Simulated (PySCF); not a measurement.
## Removal energies of Ds⁹²⁺ from EOM-IP-GCCSD

Reference: closed-shell Ds⁹²⁺, [Ar]; one electron is removed. Calculated with PySCF 2.14, two-component X2C-1e with screened spin-orbit coupling, an even-tempered Gaussian basis (16 s from 15 bohr⁻², ratio 2.6; 15 p from 20 bohr⁻², ratio 2.6; 5 d from 20 bohr⁻², ratio 2.8; 3 f from 290 bohr⁻², ratio 2.8); frozen [Ne]; the 56 highest virtual spinors dropped; of the others 54 kept and the rest restored at second order. No Breit or QED terms. Binding energies in eV.

```tsv
level	Koopmans
3s1/2	17945.7
3p1/2	17535.6
3p3/2	14860.2
```

(1) How does correlation move these levels?

One-hole weights below 0.9, a sign of mixing with satellites: 3s1/2 (0.68).

For comparison, the ionisation energy of Ds⁹²⁺ is 14800 ± 400 eV (theoretical estimate listed by NIST; NIST Atomic Spectra Database, ionization energies).

Answers

(1) 3s1/2: second order 17928.6, EOM-CCSD 17904.1; 3p1/2: second order 17533.9, EOM-CCSD 17533.6; 3p3/2: second order 14861.9, EOM-CCSD 14862.2.

Timing: the PySCF run behind this took 0.66 s of wall time on one thread of AMD EPYC 7R13. The host was shared, so the time is rough. Work shared with other runs, such as the integrals, isn't counted.
